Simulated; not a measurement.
Coupled-cluster diagnostics for CdMe(CCH) (C3H4Cd).

Geometry of the singlet (PBE0-D4/def2-SVP):

```xyz
8

Cd    0.015    0.003   -0.006
C     1.993    0.244   -0.652
H     2.298   -0.595   -1.295
H     2.680    0.287    0.206
H     2.104    1.176   -1.228
C    -1.923   -0.235    0.628
C    -3.076   -0.377    1.007
H    -4.091   -0.503    1.340
```

In the def2 sets Cd takes a core potential; there is no spin–orbit coupling. Correlated methods freeze 3 core orbitals; core or outer-core shells of Cd are correlated, in sets that lack core-valence functions.

**Question.** Estimate the CCSD(T) correlation energy, the shares of MP2 and (T), T1 and the reference's ⟨S²⟩ for: charge 0, singlet, own geometry in def2-TZVPP; and the rough time on 4 threads of AMD EPYC 7B13 on a shared host.

**Answer.** 
```tsv
state	basis	correlation (eV)	MP2 share (%)	(T) share (%)	T1	⟨S²⟩ (pure)	wall time
charge 0, singlet, own geometry	def2-TZVPP	-33.705	97.5	3.7	0.013	0.00 (0.00)	80 s
```
Customary marks for T1 are 0.02 (closed shells), 0.045 (open shells) and about 0.05 (3d metals). T1 stays under 0.02 throughout.
